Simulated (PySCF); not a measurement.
Species: (1E)-1-bromo-2-[(2-methoxyethyl)selanyl]hex-1-ene, C9H17BrOSe.
Cartesian coordinates in Å at the PBE0-D3(BJ)/def2-SVP level; atoms count from 1:
```xyz
29
C9H17BrOSe angstrom
C     -4.2735    0.2417   -1.4710
C     -3.2735    0.9377   -0.5618
C     -2.3085   -0.0260    0.1130
C     -1.3106    0.6751    1.0335
C     -0.3365   -0.2679    1.6674
C     -0.3976   -0.7297    2.9225
Br    -1.7822   -0.3000    4.1318
Se     1.0347   -1.0361    0.5691
C      1.9016    0.6364    0.0132
C      3.3560    0.3663   -0.2809
O      3.4295   -0.6338   -1.2513
C      4.7295   -1.0422   -1.5438
H     -4.9570    0.9601   -1.9489
H     -3.7626   -0.3164   -2.2719
H     -4.8886   -0.4790   -0.9087
H     -3.8116    1.5148    0.2109
H     -2.6970    1.6799   -1.1425
H     -1.7529   -0.5983   -0.6499
H     -2.8734   -0.7684    0.7032
H     -1.8534    1.2139    1.8271
H     -0.7572    1.4360    0.4567
H      0.3393   -1.4139    3.3458
H      1.8034    1.3618    0.8323
H      1.3971    1.0229   -0.8839
H      3.8792    0.0522    0.6460
H      3.8446    1.2999   -0.6343
H      5.3440   -0.2115   -1.9438
H      5.2449   -1.4496   -0.6518
H      4.6717   -1.8315   -2.3058
```

The closed-shell ground state was solved at several levels (PySCF, density fitting, gas phase). Relativistic effects, spin–orbit coupling among them, are left out although an element past zinc is present.

```csv
level,basis functions,HOMO (eV),LUMO (eV),gap (eV),dipole (D)
mPW1PW91/pcSseg-1,337,-6.19,-0.38,5.81,2.91
PBE0/pcSseg-1,337,-6.16,-0.36,5.80,2.89
```

(1) Estimate the row for CAM-B3LYP/def2-SVPD, a basis of 421 functions; the other rows only guide the guess.

(2) How far do the dipole and the HOMO energy spread over the levels?

## Answers

(1) HOMO -7.41 eV, LUMO 0.67 eV, gap 8.08 eV, dipole 2.85 D.

(2) The dipole runs from 2.85 to 2.91 D (mean 2.88 D) and the HOMO from -7.41 to -6.16 eV.

One conformer stands for the species.

Wall times with 29 atoms in the input: mPW1PW91/pcSseg-1 NMR shielding, 2.3 min; PBE0/pcSseg-1 NMR shielding, 2.7 min; TDDFT CAM-B3LYP/def2-SVPD, 7.2 min. They ran on one thread of Arm Neoverse V2. Each time covers all that its run computed. The hosts were shared with other jobs, which can slow a run.
